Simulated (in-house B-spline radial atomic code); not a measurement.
**Solving the quasi-particle equation for 7s up of the tennessine ion Ts⁶⁺**

Configuration [Rn] 5f14 6d10 7s1, highest spin, start Hartree-Fock. Computed with an all-electron radial atomic-structure program (B-spline basis): all electrons, scalar-relativistic (spin-free one-electron X2C), finite nucleus, each spin shell either full or empty, empty states to l = 9 with an (l + 1/2)⁻⁴ tail; G0W0 by contour deformation at full frequency.

The configuration is carried over from the isoelectronic series.

Without the two-electron picture change, the correlation of inner shells comes somewhat too large for so heavy an element.

At the mean-field level ε = -89.214 eV the matrix elements are Σx = -27.554 eV, v_xc = -27.554 eV and Σc(ε) = -1.887 eV, and the slope of the correlation self-energy is dΣc/dω = -0.0221. The quasi-particle energy solves E = ε + Σx − v_xc + Σc(E).

(1) What does the linearised equation give?

(2) How does that compare with the full solution and with static screening?

Results:

(1) Z = 1/(1 − dΣc/dω) = 1/1.0221 = 0.9784. The first-order shift is Σx − v_xc + Σc(ε) = -27.554 − (-27.554) + (-1.887) = -1.887 eV, so E ≈ ε + Z × shift = -89.214 + 0.9784 × (-1.887) = -91.060 eV.

(2) Solving the equation at full frequency dependence gives E = -91.061 eV, where Σc = -1.846 eV and the weight is 0.978; the linearised value is off by 0 meV. Leaving Z out would give -91.101 eV. Static COHSEX puts -3.726 eV in place of Σc and gives -92.940 eV, 1.88 eV deeper.

Run time: the calculation behind this needed 13 s (wall time) on one thread of Arm Neoverse V1. The host was shared with other jobs, which can slow a run.
